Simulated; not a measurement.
Neutral tennessine, configuration [Rn] 5f14 6d10 7s2 7p5 (a chosen configuration; the ground configuration is not known). Method: Dirac Kohn-Sham, PBE, spin-unpolarised, spherical densities, finite nucleus; open shells fill j = l - 1/2 first; Fermi nuclear charge, rms radius 6.13 fm (estimated from 0.836 A^(1/3) + 0.57 fm); computed with a radial shooting solver on a logarithmic mesh with Libxc functionals.

Normalised radial functions P(r) = r R(r) (large component), r in bohr:

r,7p1/2
0.0005919,0.0170
0.0008151,0.0212
0.001122,0.0263
0.001558,0.0329
0.002146,0.0409
0.002955,0.0510
0.00407,0.0633
0.005604,0.0778
0.007718,0.0929
0.01063,0.1052
0.01464,0.1071
0.02032,0.0864
0.02798,0.0324
0.03853,-0.0525
0.05307,-0.1312
0.07308,-0.1284
0.1006,0.0063
0.1386,0.1746
0.1909,0.1392
0.2649,-0.1467
0.3649,-0.2550
0.5025,0.0873
0.692,0.4004
0.9529,0.1302
1.312,-0.4681
1.807,-0.7822
2.489,-0.6548
3.455,-0.3429
4.758,-0.1168
6.552,-0.0237
9.023,-0.0024

7p1/2: eigenvalue -12.134 eV, 5 radial nodes at r = 0.0319, 0.0995, 0.227, 0.473, 1.02 bohr, <r> = 2.22 bohr, 90 % of the charge inside 3.25 bohr.

Timing: the calculation behind this took 0.28 s on one thread of Arm Neoverse N1. The host was shared, so the time is rough.
